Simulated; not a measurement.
Reactions of `C#COC(C)O`.

Calculated with an electronic-structure code (gas phase, PBE0-D4/def2-TZVP geometries, no zero-point term in ΔE). CCSD(T)/CBS adds triple-zeta CCSD(T) − MP2 to the extrapolated MP2 energy (def2 sets, frozen cores). This one scheme is used for every species. DFT in def2-TZVPP. B3LYP here is the variant with VWN-RPA as its local correlation; programs differ in this. Elements past krypton have def2 core potentials. For In, Sb, Sn outer-core shells are correlated without core-valence functions, which leaves a few kJ/mol of doubt a bond. One conformer a species, not always the lowest.

```json
{"reaction": "`C#COC(C)O` + `[NH2][SnH3]` → `C#C[NH][SnH3]` + `CC(O)O`", "CCSD(T)/CBS(def2) (kJ/mol)": "-51"}
{"reaction": "`C#COC(C)O` + `[SH][InH2]` → `C[CH](O)[InH][SH]` + `C#CO`", "CCSD(T)/CBS(def2) (kJ/mol)": "6"}
{"reaction": "`C#COC(C)O` + NH₃ → `CC(N)O` + `C#CO`", "CCSD(T)/CBS(def2) (kJ/mol)": "10"}
{"reaction": "`C#COC(C)O` + `[OH][SbH2]` → `C#C[O][SbH2]` + `CC(O)O`", "CCSD(T)/CBS(def2) (kJ/mol)": "?"}
```

Fill in the missing values. (Estimate.)

The program gave: `C#COC(C)O` + `[OH][SbH2]` → `C#C[O][SbH2]` + `CC(O)O`: -18.2 kJ/mol.

Largest T1 diagnostic: 0.015, for `C#C[O][SbH2]`.

Wall times of runs on species here: PBE0-D4/def2-TZVP vibrational analysis (10 runs), 7.5 s to 6.3 min each. They ran on 2 to 4 threads of various AMD EPYC and Arm Neoverse processors (where recorded). Some shared hosts; development build.
